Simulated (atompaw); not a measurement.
**Building the PAW (atompaw) potential for Si (Z = 14) (PBE, scalar-relativistic).**

atompaw 4.2.0.5 input, output lines left out:

```
Si 14
GGA-PBE scalarrelativistic loggrid 1500 logderivrange -3 5 201
3 3 0 0 0 0
3 0 1.75
3 1 2.25
0 0 0
c
c
v
c
v
2
1.85 1.75 1.55 1.60
y
1.7
n
y
0.15
n
y
0.05
y
1.1
n
bloechl gaussian
3 0 troulliermartins
```

All-electron outer shells of the reference configuration (PBE, scalar-relativistic, ld1.x):

| shell | level (eV) | outermost node (bohr) | outermost maximum (bohr) |
| --- | --- | --- | --- |
| 2s | -139.93 | 0.15 | 0.45 |
| 2p | -95.98 | – | 0.39 |
| 3s | -11.01 | 0.72 | 1.77 |
| 3p | -4.23 | 0.72 | 2.14 |

(1) Does this generation succeed?

Results:

(1) No. atompaw 4.2.0.5 stopped with "atompaw: The overlap operator has at least one negative eigenvalue!": the overlap operator built from these waves and projectors is not positive definite.

Cost: the atompaw run behind this lasted 1.7 s of wall time on one thread (processor not recorded).
